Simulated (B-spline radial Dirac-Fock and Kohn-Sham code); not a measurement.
How the binding energies of Pa⁷⁶⁺ add up

System: Pa⁷⁶⁺ in the configuration [Ne] 3s2 3p3; nuclear rms radius 5.6995 fm (A = 231).

The run's input, task.json:

```json
{"items": [{
  "Z": 91,
  "q": 76,
  "cfg": [[1, 0, 2], [2, 0, 2], [2, 1, 6], [3, 0, 2], [3, 1, 3]],
  "A": 231,
  "rrms": 5.6995,
  "do": ["binding"]
}]}
```

Command: `python xray_run.py task.json out`

Method: ΔSCF Dirac-Fock with Breit, self-energy and vacuum polarisation, finite nucleus, configuration average. Computed with a radial finite-basis atomic code. Correlation energy is missing from these numbers. Energies are counted from the vacuum level. Subshells whose hole state is unreliable or did not converge are left out.

All terms are in eV, carry their sign (relaxation lowers the binding energy) and add up to the binding energy; ⟨r⟩ is the mean radius of the orbital in the initial state.

```csv
subshell,−ε (Koopmans),relaxation,Breit,QED,binding energy,⟨r⟩ (bohr)
1s,120487.5,-35.65,-455.54,-246.97,119749.3,0.014
2s,28033.2,-6.73,-55.47,-41.70,27929.2,0.057
2p3/2,23598.4,-6.97,-46.82,-5.82,23538.7,0.056
3s,11217.3,-0.72,-13.80,-11.36,11191.5,0.140
3p,10299.3,-0.75,-14.98,-1.84,10281.7,0.145
```

For the deepest level, K (1s), the Breit terms make up -0.380 % of the binding energy, QED -0.206 % and orbital relaxation -0.030 %.

Going to the tabulated ground configuration of the next ion removes an electron from M2,3 (3p), computed at 10281.7 eV. NIST lists 9950 ± 110 eV as the ionisation energy of this species (theoretical), -331.71 eV from the computed value. Where a p, d or f shell is open in either ion the computed value averages over both j values and all terms, while the table refers to the lowest levels; that difference holds spin-orbit splitting (largest in heavy or highly charged ions), term energies where several electrons share open shells, and correlation, and it can reach 10 % or more.
